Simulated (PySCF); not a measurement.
## Cu(CO)(OH): computed shieldings and shifts

Cu(CO)(OH), CHCuO2, point group Cs.

Cartesian coordinates in Å; atom numbers follow the order of the lines, from 1:
```xyz
5

Cu   -0.0603    0.1539   -0.1547
C    -0.0781    0.1980    1.6319
O    -0.0759    0.1887    2.7646
O    -0.0550    0.1331   -1.9161
H     0.2693   -0.6737   -2.3258
```

GIAO calculations in PySCF 2.14.0 with density-fitted response routines on the PBE0-D3(BJ)/def2-SVP structure: isolated species, non-relativistic, equivalent atoms averaged; basis pcSseg-1 (pcSseg-2 on Cu).

Task: Give the isotropic shieldings (ppm) with B3LYP, PBE, PBE0.

Result: 
```json
{"atoms": "Cu1", "environment": "Cu bonded to C, O", "B3LYP": "559", "PBE": "423", "PBE0": "589"}
{"atoms": "O3", "environment": "oxygen bonded to C", "B3LYP": "-41.2", "PBE": "-27.2", "PBE0": "-40.5"}
{"atoms": "O4", "environment": "oxygen bonded to Cu, H", "B3LYP": "303.7", "PBE": "272.6", "PBE0": "314.5"}
{"atoms": "C2", "environment": "carbon bonded to Cu, O", "B3LYP": "3.3", "PBE": "14.2", "PBE0": "6.9"}
{"atoms": "H5", "environment": "hydrogen on an oxygen bonded to Cu", "B3LYP": "30.34", "PBE": "29.27", "PBE0": "30.54"}
{"atoms": "HOMO–LUMO gap (eV)", "environment": "–", "B3LYP": "4.31", "PBE": "2.66", "PBE0": "4.78"}
```

Task: And the chemical shifts, against references computed in the same way?

Result: 
```json
{"atoms": "O3", "nucleus, reference": "¹⁷O, H2O", "B3LYP": "375.3", "PBE": "361.8", "PBE0": "375.0"}
{"atoms": "O4", "nucleus, reference": "¹⁷O, H2O", "B3LYP": "30.4", "PBE": "62.1", "PBE0": "20.1"}
{"atoms": "C2", "nucleus, reference": "¹³C, TMS", "B3LYP": "175.9", "PBE": "165.8", "PBE0": "177.5"}
{"atoms": "H5", "nucleus, reference": "¹H, TMS", "B3LYP": "1.04", "PBE": "1.93", "PBE0": "0.73"}
```

Task: Which part of the shielding of Cu1 depends on the functional?

Result: Diamagnetic: B3LYP 2405, PBE 2404, PBE0 2405 ppm; paramagnetic: B3LYP -1846, PBE -1981, PBE0 -1816 ppm. The diamagnetic part, set mainly by inner electrons, hardly moves; the paramagnetic part goes with low-lying magnetically allowed excitations and carries the spread.

Task: What couplings does PBE/pcJ-1 (pcSseg-1 on Cu) give?

Result: ¹J(O4,H5) = -61.3, ¹J(C2,O3) = 25.0, ²J(C2,O4) = -9.7, ³J(O3,O4) = 7.3 Hz (averaged over equivalent pairs; isotopes ¹⁷O, ¹H, ¹³C).

Unscaled 17O shifts of doubly bonded oxygen tend to come out too high, by tens of ppm or more. Experimental scales use liquid or dissolved standards, which lie at an offset from isolated H2O (liquid H2O: subtract about 36 ppm).

Wall times with 5 atoms in the input: B3LYP/pcSseg-1 Cu:pcSseg-2 NMR shielding, 14 s; PBE0/pcSseg-1 Cu:pcSseg-2 NMR shielding, 20 s; PBE/pcJ-1 Cu:pcSseg-1 indirect spin-spin coupling, 23 s; PBE/pcSseg-1 Cu:pcSseg-2 NMR shielding, 26 s. They ran on one thread (processor not recorded). Each time covers all that its run computed.
